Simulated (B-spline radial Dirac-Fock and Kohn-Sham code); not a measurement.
**Subshell cross sections of Te²⁻, photon energy 1000 eV**

System: tellurium as Te²⁻, configuration [Kr] 4d10 5s2 5p6, inside a Watson sphere of charge +2 and radius 1.878 Å (a model of the Madelung potential; inside it an electron's potential energy is lowered by 15.3 eV).

Calculated with a radial finite-basis atomic code, using the independent-particle Dirac-Slater model, thresholds from Dirac-Fock. The asymmetry parameter β is from the dipole term alone. Kinetic energies are from the vacuum level.

```csv
subshell,electrons,binding (eV),kinetic (eV),σ (kb),β
3p1/2,2,879.1,120.9,113,0.86
3p3/2,4,827.4,172.6,256,1.00
3d3/2,4,588.6,411.4,479,0.95
3d5/2,6,578.2,421.8,701,0.98
4s,2,184.0,816.0,24.8,1.99
4p1/2,2,135.3,864.7,28.0,1.66
4p3/2,4,125.6,874.4,58.0,1.66
4d3/2,4,46.30,953.7,52.5,1.33
4d5/2,6,44.85,955.2,76.2,1.33
5s,2,19.11,980.9,3.04,1.99
5p1/2,2,8.69,991.3,2.20,1.70
5p3/2,4,8.00,992.0,4.27,1.70
```

Branching ratios of the spin-orbit partners (statistical value in brackets): 3p 2.27 (2.00), 3d 1.46 (1.50), 4p 2.07 (2.00), 4d 1.45 (1.50), 5p 1.94 (2.00).
